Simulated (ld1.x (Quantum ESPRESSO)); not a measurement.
**Sb: variants of one ultrasoft potential**

Base potential:

- Element: Sb
- Generator: ld1.x (Quantum ESPRESSO) 7.5
- Type: ultrasoft
- Functional: PBE
- Relativity: scalar-relativistic
- Frozen core: [Kr]
- Valence charge: 15
- Reference configuration: 4d10 5s2 5p2 (charge +1)
- Partial waves: 5s (bound): rcut 1.30, rcutus 1.75 bohr; 5s channel at -1.15 Ry: rcut 1.30, rcutus 1.75 bohr; 5p (bound): rcut 1.90, rcutus 2.45 bohr; 5p channel at 0.65 Ry: rcut 1.90, rcutus 2.45 bohr; 4d (bound): rcut 0.95, rcutus 1.15 bohr; 4d channel at -2.6 Ry: rcut 0.95, rcutus 1.15 bohr
- Local potential: all-electron potential smoothed inside 2.00 bohr (lloc = -1)
- Core correction: none
- Augmentation charge: PSQ, radius 1.05 bohr

All-electron outer shells of the reference configuration (PBE, scalar-relativistic, ld1.x):

```csv
shell,level (eV),outermost node (bohr),outermost maximum (bohr)
4p,-110.31,0.39,0.76
4d,-42.01,0.38,0.84
5s,-20.64,0.95,1.88
5p,-11.99,1.04,2.24
```

Cutoffs, loose and tight: the cutoffs (Ry, on a coarse ladder) from which the occupation-weighted sum of valence levels, in a spherical-Bessel basis at the reference potential, stays within 10 and 1 mRy of its value at 400 Ry. They do not see the model core or the augmentation charge, which bear on the density cutoff. Test errors are all-electron minus pseudo excitation energies from the reference, over the configurations 4d10 5s2 5p3; 4d10 5s2 5p1; 4d10 5s2 5p0; 4d10 5s0 5p5; 4d10 5s1 5p0; 4d9 5s2 5p3; 4d10 5s1 5p4. A dash means not determined; rows that change the core or the reference have their own tests.

A true bound ghost makes a file unfit for plane-wave use even where its test errors are small: the radial tests pick states by their node count and pass the ghost by.

Cutoffs are not given where the Bessel-basis levels miss the radial ones by over 6 mRy, ghosts where they miss by over 20 mRy; a channel whose overlap is not positive is not tested.

A file whose overlap is not positive is unfit for use, and its test errors describe a broken file.

| change | outcome | cutoff, loose | cutoff, tight | bound ghosts | largest test error (meV) |
| --- | --- | --- | --- | --- | --- |
| base | generated | 110 Ry | 200 Ry | s | test run stopped at test 1 of 7 (negative rho) |
| all radii scaled by about 0.78 (s 1.36, p 1.90, d 0.90 bohr, rcut 1.00/1.48/0.74); local potential all-electron potential smoothed inside 1.56 bohr (lloc = -1); augmentation PSQ, radius 0.82 bohr | failed: chargeps: negative rho | – | – | – | – |
| all radii scaled by about 1.08 (s 1.88, p 2.64, d 1.24 bohr, rcut 1.40/2.04/1.02); local potential all-electron potential smoothed inside 2.16 bohr (lloc = -1); augmentation PSQ, radius 1.12 bohr | generated | 100 Ry | 160 Ry | none | +48 |
| all radii scaled by about 1.19 (s 2.08, p 2.90, d 1.36 bohr, rcut 1.54/2.26/1.12); local potential all-electron potential smoothed inside 2.38 bohr (lloc = -1); augmentation PSQ, radius 1.24 bohr | generated | 80 Ry | 140 Ry | none | +39 |
| all radii scaled by about 1.27 (s 2.22, p 3.12, d 1.46 bohr, rcut 1.66/2.42/1.20); local potential all-electron potential smoothed inside 2.54 bohr (lloc = -1); augmentation PSQ, radius 1.34 bohr | generated, overlap not positive | – | – | not determined (overlap not positive) | -108 |
| all radii scaled by about 1.35 (s 2.36, p 3.30, d 1.54 bohr, rcut 1.74/2.56/1.28); local potential all-electron potential smoothed inside 2.70 bohr (lloc = -1); augmentation PSQ, radius 1.42 bohr | failed: chargeps: negative rho | – | – | – | – |

Question: What comes out with this change to the base: all radii scaled by about 0.85 (s 1.48, p 2.08, d 0.98 bohr, rcut 1.10/1.62/0.80); local potential all-electron potential smoothed inside 1.70 bohr (lloc = -1); augmentation PSQ, radius 0.90 bohr?

Answer: outcome: failed: run_pseudo: Errors in PS-KS equation. Cause: the pseudo-atom solver did not find the valence states with the expected number of nodes, which is the usual sign of a ghost state.

Reading the sweep of the scale of all radii (base = 1) (base included, trends over the rows without a ghost): Bound ghosts are found at 1. The generation fails at 0.78, 0.85, 1.35.

Run times: 7 timed runs behind this (3 unconverged or failed) lasted 0.11 to 1.4 s of wall time each (median 0.92 s), on one thread (processor not recorded).
